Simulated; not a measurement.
Reactions of CH₇F₂NSi₂, SMILES `C[SiH](F)N[SiH2]F`.

Isolated molecules relaxed with PBE0-D4/def2-TZVP; ΔE leaves out vibrations. CCSD(T)/CBS adds triple-zeta CCSD(T) − MP2 to the extrapolated MP2 energy (def2 sets, frozen cores). This one scheme is used for every species. Functionals use def2-TZVPP. Each species was taken in one conformer, which may not be the lowest. Close contacts that the SMILES don't draw, and that count in the energies: O···B 1.68 Å in `BCO`.

| reaction | r2SCAN-D4 (kJ/mol) | CCSD(T)/CBS(def2) (kJ/mol) |
| --- | --- | --- |
| `C[SiH](F)N[SiH2]F` → `C[Si]F` + `N[SiH2]F` | 288 | 275 |
| `C[SiH](F)N[SiH2]F` + H₂O → `O[SiH](F)N[SiH2]F` + CH₄ | -114 | -109 |
| `C[SiH](F)N[SiH2]F` + `BO` → `BO[SiH](C)F` + `N[SiH2]F` | -30 | -30 |
| `C[SiH](F)N[SiH2]F` + H₂ → `C[SiH2]N[SiH2]F` + H–F | 146 | 137 |
| `C[SiH](F)N[SiH2]F` → `CN[SiH2]F` + `F[SiH]` | 392 | 373 |
| `C[SiH](F)N[SiH2]F` + `O[SiH](F)[SiH2]S` → `C[SiH](F)[SiH2]S` + `O[SiH](F)N[SiH2]F` | 3 | 1 |
| `C[SiH](F)N[SiH2]F` + HCl → `C[SiH](F)Cl` + `N[SiH2]F` | -37 | -31 |
| `C[SiH](F)N[SiH2]F` + H₂ → `C[SiH](F)N[SiH3]` + H–F | 142 | 134 |
| `C[SiH](F)N[SiH2]F` + `BCO` → `C[SiH](F)CO` + `BN[SiH2]F` | -36 | -39 |
| `C[SiH](F)N[SiH2]F` + `BCC[SiH3]` → `BC[SiH](C)F` + `F[SiH2]NC[SiH3]` | 94 | 99 |

Largest T1 diagnostic: 0.015, for `F[SiH]`.

Wall-clock times of runs on species here: PBE0-D4/def2-TZVP vibrational analysis (14 runs), 0.15 s to 3.2 min each. They ran on 2 to 4 threads of various AMD EPYC and Arm Neoverse processors (where recorded), plus one NVIDIA H100 GPU for one of the runs. Some shared hosts and GPUs; development build.
